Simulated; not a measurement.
# Nudged elastic band run: F$_{2}$H$_{5}$O$_{2}$PZr

The input (input.yaml):

```yaml
crystal:
  periodic: [false, false, false]
  atoms:
    - { symbol: Zr, position_ang: [-0.260955, 0.025309, -0.026011] }
    - { symbol: F, position_ang: [-0.060875, 0.239386, 1.876708] }
    - { symbol: F, position_ang: [1.469567, 0.008732, -0.869802] }
    - { symbol: O, position_ang: [-1.235951, 1.533945, -0.695368] }
    - { symbol: H, position_ang: [-1.787932, 2.230471, -1.055236] }
    - { symbol: O, position_ang: [-1.193557, -1.609301, -0.40915] }
    - { symbol: H, position_ang: [-1.710855, -2.387168, -0.624207] }
    - { symbol: P, position_ang: [2.066558, -2.91169, 1.527866] }
    - { symbol: H, position_ang: [0.829435, -3.172598, 0.858794] }
    - { symbol: H, position_ang: [2.516942, -2.011902, 0.513274] }
    - { symbol: H, position_ang: [1.507222, -1.866686, 2.325733] }
basis:
  gaussian: { orbitals: def2-SVP }
hamiltonian:
  xc: b3lyp
  dispersion: d4
neb:
  order_check: false
  images: 5
  f_tol: 0.05
  max_iterations: 60
  final_atoms:
    - { symbol: Zr, position_ang: [-0.06977502, -0.70392441, -0.36618068] }
    - { symbol: F, position_ang: [-0.7301017, -0.62073596, 2.02517007] }
    - { symbol: F, position_ang: [0.77393311, -0.93320492, -2.06840267] }
    - { symbol: O, position_ang: [-0.17052166, 1.20565761, -0.17528029] }
    - { symbol: H, position_ang: [-0.47525406, 2.10097958, -0.01081278] }
    - { symbol: O, position_ang: [-1.60923415, -1.84700225, -0.4710164] }
    - { symbol: H, position_ang: [-2.48941925, -2.22946195, -0.46852279] }
    - { symbol: P, position_ang: [1.8217503, -1.75886274, 1.26293826] }
    - { symbol: H, position_ang: [2.01032453, -3.01512806, 0.62145264] }
    - { symbol: H, position_ang: [2.97923044, -1.10035516, 0.7621245] }
    - { symbol: H, position_ang: [0.09866647, -1.01946375, 2.31113115] }
  initial_path:
    images:
      - { positions_ang: [[-0.260955, 0.025309, -0.026011], [-0.060875, 0.239386, 1.876708], [1.469567, 0.008732, -0.869802], [-1.235951, 1.533945, -0.695368], [-1.787932, 2.230471, -1.055236], [-1.193557, -1.609301, -0.40915], [-1.710855, -2.387168, -0.624207], [2.066558, -2.91169, 1.527866], [0.829435, -3.172598, 0.858794], [2.516942, -2.011902, 0.513274], [1.507222, -1.866686, 2.325733]] }
      - { positions_ang: [[-0.17473212, 0.01719422, -0.01591888], [-0.04883967, 0.15459147, 2.02917274], [1.60339673, 0.01126519, -0.79216733], [-1.15080072, 1.58564758, -0.69123102], [-1.83686706, 1.97175388, -1.00888704], [-1.1159199, -1.63587098, -0.50806979], [-1.6138809, -2.31232049, -0.3965154], [1.87775681, -2.69817293, 1.3213308], [0.79029905, -3.26326666, 0.83043168], [2.57091331, -2.14170413, 0.38451182], [1.23827348, -1.61061916, 2.26994342]] }
      - { positions_ang: [[-0.08850924, 0.00907944, -0.00582676], [-0.03680434, 0.06979693, 2.18163747], [1.73722646, 0.01379838, -0.71453266], [-1.06565044, 1.63735017, -0.68709404], [-1.88580211, 1.71303676, -0.96253808], [-1.0382828, -1.66244095, -0.60698959], [-1.51690681, -2.23747297, -0.1688238], [1.68895562, -2.48465587, 1.1147956], [0.75116309, -3.35393531, 0.80206937], [2.62488462, -2.27150626, 0.25574964], [0.96932496, -1.35455231, 2.21415385]] }
      - { positions_ang: [[-0.00228636, 0.00096466, 0.00426536], [-0.02476901, -0.0149976, 2.33410221], [1.87105619, 0.01633157, -0.63689799], [-0.98050016, 1.68905275, -0.68295706], [-1.93473717, 1.45431964, -0.91618912], [-0.96064571, -1.68901093, -0.70590938], [-1.41993271, -2.16262546, 0.0588678], [1.50015443, -2.2711388, 0.9082604], [0.71202714, -3.44460397, 0.77370705], [2.67885593, -2.40130839, 0.12698746], [0.70037644, -1.09848547, 2.15836427]] }
      - { positions_ang: [[-0.02478258, -0.23399836, -0.11921665], [-0.25987991, -0.21691039, 2.23112483], [1.50534849, -0.30018059, -1.11406622], [-0.71050733, 1.52792104, -0.51373147], [-1.4482428, 1.66987296, -0.61439701], [-1.17684185, -1.7416747, -0.62761172], [-1.77642822, -2.18490429, -0.11692907], [1.60735306, -2.10038011, 1.02648635], [1.14479293, -3.30144533, 0.72295558], [2.77898077, -1.96765731, 0.33869981], [0.49980645, -1.0721449, 2.20928656]] }
      - { positions_ang: [[-0.0472788, -0.46896139, -0.24269866], [-0.4949908, -0.41882317, 2.12814745], [1.1396408, -0.61669276, -1.59123444], [-0.44051449, 1.36678933, -0.34450588], [-0.96174843, 1.88542627, -0.31260489], [-1.393038, -1.79433848, -0.54931406], [-2.13292374, -2.20718312, -0.29272593], [1.71455168, -1.92962142, 1.1447123], [1.57755873, -3.1582867, 0.67220411], [2.8791056, -1.53400624, 0.55041215], [0.29923646, -1.04580433, 2.26020886]] }
      - { positions_ang: [[-0.06977502, -0.70392441, -0.36618068], [-0.7301017, -0.62073596, 2.02517007], [0.77393311, -0.93320492, -2.06840267], [-0.17052166, 1.20565761, -0.17528029], [-0.47525406, 2.10097958, -0.01081278], [-1.60923415, -1.84700225, -0.4710164], [-2.48941925, -2.22946195, -0.46852279], [1.8217503, -1.75886274, 1.26293826], [2.01032453, -3.01512806, 0.62145264], [2.97923044, -1.10035516, 0.7621245], [0.09866647, -1.01946375, 2.31113115]] }
```

Command:

```bash
$ dft run input.yaml --threads 4 --pin off --max-ram 5120MiB --backend cpu --events-out ev --progress --plain --runs-dir out
```

Output, in part (warnings, iteration lines, the closing report on the highest movable image, with atoms numbered from 0):

```
NEB end point (image 0): max|allowed force component| = 1.035e-2 eV/Å (the criterion of neb.relax_end_points is 1.000e-2)
NEB end point (image 6): max|allowed force component| = 2.112e-2 eV/Å (the criterion of neb.relax_end_points is 1.000e-2)
NEB iter   1: max|band force component| = 2.261e1 eV/Å  barrier→ = 5.2249 eV  barrier← = 3.6951 eV  Δτ_max = 0.2000 Å  (205 SCF iters)
NEB iter   2: max|band force component| = 2.406e0 eV/Å  barrier→ = 2.9363 eV  barrier← = 1.4065 eV  Δτ_max = 0.2000 Å  (181 SCF iters)
NEB iter   3: max|band force component| = 1.422e0 eV/Å  barrier→ = 2.4412 eV  barrier← = 0.9114 eV  Δτ_max = 0.2000 Å  (158 SCF iters)
NEB iter   4: max|band force component| = 1.089e0 eV/Å  barrier→ = 2.3465 eV  barrier← = 0.8167 eV  Δτ_max = 0.1999 Å  (171 SCF iters)
NEB iter   5: max|band force component| = 6.361e-1 eV/Å  barrier→ = 2.1934 eV  barrier← = 0.6636 eV  Δτ_max = 0.2000 Å  (151 SCF iters)
NEB iter   6: max|band force component| = 1.401e0 eV/Å  barrier→ = 2.0920 eV  barrier← = 0.5621 eV  Δτ_max = 0.1000 Å  (173 SCF iters)
NEB iter   7: max|band force component| = 5.276e-1 eV/Å  barrier→ = 1.9490 eV  barrier← = 0.4192 eV  Δτ_max = 0.1943 Å  (155 SCF iters)
NEB iter   8: max|band force component| = 1.000e0 eV/Å  barrier→ = 1.7325 eV  barrier← = 0.2027 eV  Δτ_max = 0.0991 Å  (154 SCF iters)
NEB iter   9: max|band force component| = 1.012e0 eV/Å  barrier→ = 1.6812 eV  barrier← = 0.1514 eV  Δτ_max = 0.0504 Å  (152 SCF iters)
NEB iter  10: max|band force component| = 9.937e-1 eV/Å  barrier→ = 1.6126 eV  barrier← = 0.0828 eV  Δτ_max = 0.0505 Å  (155 SCF iters)
NEB iter  11: max|band force component| = 8.454e-1 eV/Å  barrier→ = 1.6134 eV  barrier← = 0.0836 eV  Δτ_max = 0.1014 Å  (153 SCF iters)
NEB iter  12: max|band force component| = 8.464e-1 eV/Å  barrier→ = 1.6247 eV  barrier← = 0.0948 eV  Δτ_max = 0.2000 Å  (151 SCF iters)
NEB iter  13: max|band force component| = 9.464e-1 eV/Å  barrier→ = 1.6927 eV  barrier← = 0.1629 eV  Δτ_max = 0.1983 Å  (156 SCF iters)
NEB iter  14: max|band force component| = 4.727e-1 eV/Å  barrier→ = 1.6084 eV  barrier← = 0.0785 eV  CI = image 5  Δτ_max = 0.1915 Å  (158 SCF iters)
NEB iter  15: max|band force component| = 1.886e0 eV/Å  barrier→ = 1.7181 eV  barrier← = 0.1883 eV  CI = image 5  Δτ_max = 0.0979 Å  (151 SCF iters)
NEB iter  16: max|band force component| = 1.391e0 eV/Å  barrier→ = 1.7075 eV  barrier← = 0.1777 eV  CI = image 5  Δτ_max = 0.1963 Å  (153 SCF iters)
NEB iter  17: max|band force component| = 3.996e-1 eV/Å  barrier→ = 1.7400 eV  barrier← = 0.2102 eV  CI = image 5  Δτ_max = 0.2000 Å  (154 SCF iters)
NEB iter  18: max|band force component| = 9.298e-1 eV/Å  barrier→ = 1.7301 eV  barrier← = 0.2003 eV  CI = image 5  Δτ_max = 0.0988 Å  (157 SCF iters)
NEB iter  19: max|band force component| = 2.485e-1 eV/Å  barrier→ = 1.7030 eV  barrier← = 0.1732 eV  CI = image 5  Δτ_max = 0.1533 Å  (154 SCF iters)
NEB iter  20: max|band force component| = 2.784e-1 eV/Å  barrier→ = 1.6639 eV  barrier← = 0.1341 eV  CI = image 5  Δτ_max = 0.0765 Å  (154 SCF iters)
NEB iter  21: max|band force component| = 2.350e-1 eV/Å  barrier→ = 1.6496 eV  barrier← = 0.1198 eV  CI = image 5  Δτ_max = 0.1515 Å  (155 SCF iters)
NEB iter  22: max|band force component| = 1.639e-1 eV/Å  barrier→ = 1.6397 eV  barrier← = 0.1099 eV  CI = image 5  Δτ_max = 0.0591 Å  (150 SCF iters)
NEB iter  23: max|band force component| = 1.222e-1 eV/Å  barrier→ = 1.6358 eV  barrier← = 0.1060 eV  CI = image 5  Δτ_max = 0.0412 Å  (156 SCF iters)
NEB iter  24: max|band force component| = 6.419e-2 eV/Å  barrier→ = 1.6322 eV  barrier← = 0.1024 eV  CI = image 5  Δτ_max = 0.1312 Å  (158 SCF iters)
NEB iter  25: max|band force component| = 8.998e-2 eV/Å  barrier→ = 1.6292 eV  barrier← = 0.0994 eV  CI = image 5  Δτ_max = 0.0665 Å  (151 SCF iters)
NEB iter  26: max|band force component| = 1.008e-1 eV/Å  barrier→ = 1.6274 eV  barrier← = 0.0976 eV  CI = image 5  Δτ_max = 0.0331 Å  (154 SCF iters)
NEB iter  27: max|band force component| = 8.677e-2 eV/Å  barrier→ = 1.6249 eV  barrier← = 0.0951 eV  CI = image 5  Δτ_max = 0.0331 Å  (150 SCF iters)
NEB iter  28: max|band force component| = 5.805e-2 eV/Å  barrier→ = 1.6242 eV  barrier← = 0.0944 eV  CI = image 5  Δτ_max = 0.0331 Å  (150 SCF iters)
NEB iter  29: max|band force component| = 5.920e-2 eV/Å  barrier→ = 1.6232 eV  barrier← = 0.0934 eV  CI = image 5  Δτ_max = 0.0165 Å  (158 SCF iters)
NEB iter  30: max|band force component| = 5.348e-2 eV/Å  barrier→ = 1.6223 eV  barrier← = 0.0925 eV  CI = image 5  Δτ_max = 0.0165 Å  (150 SCF iters)
NEB iter  31: max|band force component| = 4.342e-2 eV/Å  barrier→ = 1.6215 eV  barrier← = 0.0917 eV  CI = image 5  Δτ_max = 0.0000 Å  (299 SCF iters)
Total energy: -20175.89026099 eV, -741.4502913818 hartree
Atom 0 at    -0.077583    -0.732684    -0.159804 Å, force    -0.003918     0.003213    -0.006544 eV/Å
Atom 1 at    -0.590832    -0.681333     2.031789 Å, force    -0.033651     0.019897    -0.007860 eV/Å
Atom 2 at     0.991065    -1.106835    -1.710148 Å, force     0.001801     0.001762    -0.002690 eV/Å
Atom 3 at    -0.225773     1.176131    -0.220841 Å, force    -0.031964    -0.018846     0.034264 eV/Å
Atom 4 at    -0.589781     2.060278    -0.131056 Å, force     0.020422     0.007584    -0.024254 eV/Å
Atom 5 at    -1.644544    -1.780495    -0.481841 Å, force     0.005385     0.012374     0.002379 eV/Å
Atom 6 at    -2.519963    -2.141489    -0.637353 Å, force     0.003270    -0.005405    -0.000577 eV/Å
Atom 7 at     1.985902    -1.837619     1.509440 Å, force    -0.004270     0.003423     0.021896 eV/Å
Atom 8 at     1.770606    -2.825906     0.500810 Å, force    -0.005265    -0.011047    -0.013481 eV/Å
Atom 9 at     2.655889    -0.911916     0.651638 Å, force     0.004624     0.006827    -0.005290 eV/Å
Atom 10 at     0.384613    -1.139634     2.069967 Å, force     0.043566    -0.019782     0.002157 eV/Å
Dipole moment:    -0.591569     0.244400    -0.005505 e Å
```

It converged. Neighbouring images differ by up to 1.3 eV, so the band resolves the path poorly. A vibrational analysis at the climbing image gives one clearly imaginary mode, 341i cm⁻¹: a first-order saddle point. The orbitals stay closed-shell, which can raise the energy where a bond breaks towards radicals; this wasn't checked here.

Final band (atoms are numbered from 1 in the order of the input):

```
image  path coordinate (Å)  energy (eV)  P8–H11 (Å)  Zr1–P8 (Å)  F2–H11 (Å)
    0                 0.00         0.00        1.43        4.06        2.66
    1                 1.45         0.03        1.43        4.29        2.55
    2                 2.89         0.08        1.43        4.27        2.48
    3                 4.34         0.12        1.41        2.91        3.02
    4                 5.77         0.33        1.43        3.71        2.04
    5                 7.21         1.62        1.83        2.87        1.08
    6                 8.13         1.53        2.15        2.71        0.96
```

Run time: 7.4 min on 4 threads of Arm Neoverse V1 (shared host), peak memory 0.35 GiB.
